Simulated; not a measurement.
Total energies of 1-butyl-3-methylimidazolium nonaflate (C₁₂H₁₅F₉N₂O₃S) from the program at PBE-D4/def2-TZVP, gas phase (1 Eh = 27.2114 eV = 2625.5 kJ/mol). The reference geometry is relaxed at PBE-D4/def2-SVP.

```tsv
state	geometry	energy (Eh)
charge 0 singlet	reference	-2097.07721
charge 1 doublet	reference	-2096.76721
charge -1 doublet	reference	-2097.06847
charge -1 doublet	relaxed at PBE-D4/def2-SVP	-2097.09406
```

Single mean-field runs in def2-TZVP are fitted with def2-universal-jkfit.

(1) Work out the vertical ionisation energy to the doublet.

(2) Work out the vertical electron affinity, to the doublet.

(3) Give the fundamental gap IE − EA, the Mulliken electronegativity (IE + EA)/2 and the hardness (IE − EA)/2.

(4) How much does the charge -1 doublet relax, and what is the adiabatic electron affinity?

(1) E(charge 1 doublet) − E(charge 0 singlet) = -2096.76721 − (-2097.07721) = 0.31000 Eh = 8.44 eV. For comparison, −ε of the highest occupied level is 5.52 eV at this level, 2.92 eV less.

(2) E(charge 0 singlet) − E(charge -1 doublet) = -2097.07721 − (-2097.06847) = -0.00874 Eh = -0.24 eV; negative, so the extra electron isn't bound. The basis lacks diffuse functions, which makes affinities too small.

(3) From the values in Eh: IE − EA = 0.31000 − (-0.00874) = 0.31874 Eh = 8.67 eV; (IE + EA)/2 = 4.10 eV; (IE − EA)/2 = 4.34 eV. The HOMO–LUMO gap of the same run is 3.32 eV, 5.35 eV smaller than the fundamental gap.

(4) Relaxation: -2097.06847 − (-2097.09406) = 0.02559 Eh = 0.70 eV. Adiabatic electron affinity: 0.01685 Eh = 0.46 eV, without zero-point energy. 

At PBE-D4/def2-TZVP the gap within one spin of the charge 1 doublet nearly closes, so an electron or hole may be smeared out by delocalisation error. At PBE-D4/def2-TZVP the gap within one spin of the charge -1 doublet nearly closes, so an electron or hole may be smeared out by delocalisation error. At PBE-D4/def2-TZVP the highest occupied level of the charge -1 doublet lies above zero (up to 2.57 eV). By energy differences it is unbound by 0.24 eV (vertical, to the charge 0 singlet, at PBE-D4/def2-TZVP) and held by the finite basis. At PBE-D4/def2-TZVP the highest occupied level of the relaxed charge -1 doublet lies above zero (up to 1.23 eV). By energy differences its removal costs 0.46 eV (each at its own geometry, to the charge 0 singlet, at PBE-D4/def2-TZVP); self-interaction error and the lack of diffuse functions both raise the level.

Run times: 4 timed runs behind this (PBE-D4/def2-TZVP single point; inputs of 42 atoms) needed 15 to 22 s of wall time each, on one NVIDIA H100 GPU, with 2 threads of AMD EPYC 7R13. Launch command: `dft run in.yaml --threads 2 --pin off --events-out ev --progress --plain --max-ram 32768MiB --backend cuda --devices 0, --max-vram 18GiB`. The hosts and some GPUs were shared with other jobs. The program was a development build.
